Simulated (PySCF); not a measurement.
**Unknown compound**

An unknown has the formula C$_{7}$H$_{12}$. Its calculated NMR data are:

$^{1}$H NMR (600 MHz, computed): δ 5.13 (br s, 1H), 4.88 (br s, 1H), 2.90 (m, 1H), 2.14 (m, 2H), 1.98 (m, 1H), 1.95 (m, 2H), 1.72 (s, 3H), 1.71 (m, 1H).

$^{13}$C{$^{1}$H} NMR (computed): δ 159.2 (C), 113.3 (CH2), 42.2 (CH), 28.1 (CH2), 23.0 (CH3), 17.1 (CH2).

- GFN2-xTB geometry
- σ from GIAO-PBE0/pcSseg-1
- run in PySCF 2.14.0 with density-fitted response routines
- one computed conformer, non-relativistic Hamiltonian, isolated molecule, one averaged value for each set of equivalent atoms

Referencing at the same level of theory: $^{1}$H and $^{13}$C against TMS.

Q: Which of these isomers gave the spectra?
A. C=C(C)C1CCC1
B. C=C(CC)C1CC1
C. C=CCC=C(C)C
D. CC(C)[C@H]1[C@@H]2C[C@@H]21
E. C=CC/C(C)=C/C
F. C/C=C(\C)C1CC1

A: A. 

The formula gives 2 degrees of unsaturation (1 ring in the answer). 6 carbon signals for 7 carbons: some carbons are equivalent by symmetry or fast rotation. Carbon types of the structure: 1 × C, 1 × CH, 4 × CH2, 1 × CH3, which accounts for all hydrogens. δC 159.2: fully substituted alkene carbon; the olefinic region. δC 113.3: terminal =CH2 carbon; as expected for a trigonal carbon in a double bond. δC 28.1, 17.1: sp3 CH2 in a ring; saturated and bonded to C and H only. δC 23.0: allylic methyl carbon; a saturated carbon with 1 carbon neighbour and no heteroatom attached. δH 1.72: hydrogen on an allylic methyl carbon; allylic position.

The others: C/C=C(\C)C1CC1 would give 6 signals for carbon-bound and other non-exchanging H, not 8; C=CCC=C(C)C would give 7 carbon signals, not 6; C=CC/C(C)=C/C would give 7 carbon signals, not 6; CC(C)[C@H]1[C@@H]2C[C@@H]21 would give 5 carbon signals, not 6; C=C(CC)C1CC1 would give 7 signals for carbon-bound and other non-exchanging H, not 8.

Shifts are as computed. Against solution values, carbons near 30 ppm lie about +3 ppm off and those near 130 ppm about +5 ppm (rms about the fit 2.1 ppm; single classes can miss by 10 ppm). Of 1328 compounds with measured shifts, 309 miss one by over three times the rms of a fit or turn the order of signals round; such compounds aren't used in these exercises. Signals without a measured value on file couldn't be tested in this way; 1H shifts scatter by 0.2 ppm about their fit, and single ones miss by 0.5 ppm. No couplings were computed; multiplicities are counted from neighbouring protons, with m where these are inequivalent, close in shift, in a saturated or five-membered ring or joined by F or P, and br s for small geminal =CH2 splittings.

Cost: 6 timed runs behind this (PBE0/pcSseg-1 NMR shielding; inputs of 19 atoms) took 23 to 69 s of wall time each (median 25 s), on one thread of various Arm Neoverse and Intel Xeon processors (where recorded). Some hosts were shared with other jobs, which can slow a run.
